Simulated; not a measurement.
Reactions of H₆SeSi₂ (`[SiH3][SiH2][SeH]`).

Isolated molecules relaxed with PBE0-D4/def2-TZVP; ΔE leaves out vibrations. CCSD(T)/CBS adds triple-zeta CCSD(T) − MP2 to the extrapolated MP2 energy (def2 sets, frozen cores). This one scheme is used for every species. def2 core potentials past Kr. For Mg, Se, Sn outer-core shells are correlated without core-valence functions, which leaves a few kJ/mol of doubt a bond. Scalar relativity is left out up to krypton. Each species was taken in one conformer, which may not be the lowest.

**Question.** Order these by ΔE at CCSD(T)/CBS, lowest first. (An estimate is asked.)
A. `[SiH3][SiH2][SeH]` + `C[S][Mg][OH]` → `C[S][Mg][O][SiH3]` + `[SiH3][SeH]`
B. `[SiH3][SiH2][SeH]` + `[Cl][SnH2][Cl]` → `[Cl][SnH]([Cl])[SeH]` + `[SiH3][SiH3]`
C. `[SiH3][SiH2][SeH]` + `BSC` → `B[Se][SiH2][SiH3]` + CH₃SH
D. `[SiH3][SiH2][SeH]` + `C1OCS1` → `[SeH]C1OCS1` + `[SiH3][SiH3]`
E. `[SiH3][SiH2][SeH]` + H₂O → `O[SiH2][SeH]` + SiH₄
F. `[SiH3][SiH2][SeH]` + `N=CO` → `N=C(O)[SiH2][SeH]` + SiH₄
G. `[SiH3][SiH2][SeH]` + `CNB(C)C` → `CB(C)[SeH]` + `CN[SiH2][SiH3]`

**Answer.** A (-28.2 kcal/mol), E (-21.2 kcal/mol), B (-5.1 kcal/mol), C (+3.9 kcal/mol), F (+6.6 kcal/mol), G (+18.0 kcal/mol), D (+22.3 kcal/mol).

Largest T1 diagnostic: 0.014, for `N=CO`.

Wall-clock times of runs on species here: PBE0-D4/def2-TZVP vibrational analysis (18 runs), 0.8 s to 3.6 min each. They ran on 2 to 4 threads of various AMD EPYC, Arm Neoverse and Intel Xeon processors (where recorded), plus one NVIDIA H100 GPU for one of the runs. Some shared hosts and GPUs; development build.
